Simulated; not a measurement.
At II, configuration [Hg] 6p4 (the NIST ground configuration).

Method: scalar-relativistic Kohn-Sham, revPBE, spin-polarised, spherical densities, point nucleus; open shells are filled with parallel spins first (spin-orbit coupling, left out, can overturn this in heavy ions); computed with a radial shooting solver on a logarithmic mesh with Libxc functionals.

Energy parts (eV):
part                       energy
total                  -622270.32
kinetic                 711437.71
electron-nucleus      -1559007.42
Hartree                 236492.32
exchange-correlation    -11192.94

Orbitals (lengths in bohr, moments of r in powers of bohr; <r^-3> diverges for s and p1/2):
| orbital | occ. | eigenvalue (eV) | <r^-3> | <r^2> |
|---|---|---|---|---|
| 1s up | 1 | -95955.95 | - | 0.0003247 |
| 1s down | 1 | -95955.92 | - | 0.0003247 |
| 2s up | 1 | -17402.96 | - | 0.004905 |
| 2s down | 1 | -17402.94 | - | 0.004905 |
| 2p up | 3 | -14796.09 | 34190 | 0.004237 |
| 2p down | 3 | -14796.06 | 34190 | 0.004237 |
| 3s up | 1 | -4252.897 | - | 0.03148 |
| 3s down | 1 | -4252.874 | - | 0.03148 |
| 3p up | 3 | -3513.613 | 8043 | 0.03294 |
| 3p down | 3 | -3513.587 | 8043 | 0.03294 |
| 3d up | 5 | -2795.855 | 952.5 | 0.02731 |
| 3d down | 5 | -2795.831 | 952.5 | 0.02731 |
| 4s up | 1 | -1008.583 | - | 0.1488 |
| 4s down | 1 | -1008.544 | - | 0.1488 |
| 4p up | 3 | -766.5772 | 2019 | 0.1713 |
| 4p down | 3 | -766.5363 | 2019 | 0.1713 |
| 4d up | 5 | -497.6253 | 213.6 | 0.1903 |
| 4d down | 5 | -497.5788 | 213.6 | 0.1903 |
| 4f up | 7 | -203.4026 | 44.99 | 0.2071 |
| 4f down | 7 | -203.3502 | 45.00 | 0.2071 |
| 5s up | 1 | -195.4505 | - | 0.6957 |
| 5s down | 1 | -195.3410 | - | 0.6957 |
| 5p up | 3 | -125.7598 | 408.9 | 0.9014 |
| 5p down | 3 | -125.6605 | 408.9 | 0.9004 |
| 5d up | 5 | -48.5881 | 30.82 | 1.449 |
| 5d down | 5 | -48.3540 | 31.06 | 1.432 |
| 6s up | 1 | -28.3267 | - | 4.167 |
| 6s down | 1 | -27.0756 | - | 4.115 |
| 6p up | 3 | -15.0198 | 45.23 | 6.858 |
| 6p down | 1 | -13.5720 | 45.27 | 7.052 |

The highest occupied level is 6p down at -13.572 eV. The density falls to 0.001 e/bohr^3 at r = 4.31 bohr. Summed over all electrons, <r^2> = 63.81 bohr^2, which gives a Langevin (diamagnetic) susceptibility term of -50.5 x 10^-6 cm^3/mol. For comparison, the ionisation energy in NIST's Atomic Spectra Database is 17.88 eV (semi-empirical). In exact Kohn-Sham theory the highest level is minus the ionisation energy, but local and semilocal functionals leave it too shallow, through self-interaction and a potential that decays too fast; potentials with the right tail come closer. Spin moment in Bohr magnetons: 2.

Run time: the calculation behind this took 0.36 s of wall time on one thread (processor not recorded).
